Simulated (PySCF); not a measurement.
Am⁺: excitation energy

Am⁺ [Rn] 5f7 7s1 (9S) → Am⁺ [Rn] 5f7 6d1 (9D), as a difference of total energies. All numbers are calculated (PySCF 2.14, the spin-free X2C one-electron Hamiltonian (Gaussian nucleus), in cc-pVDZ-X2C (9s8p6d4f1g, 100 functions)). The calculations carry no spin-orbit coupling.

| method | excitation energy (eV) |
| --- | --- |
| UHF | 1.690 |
| BP86 | 2.044 |
| BLYP | 2.152 |
| wB97X-V | 1.844 |
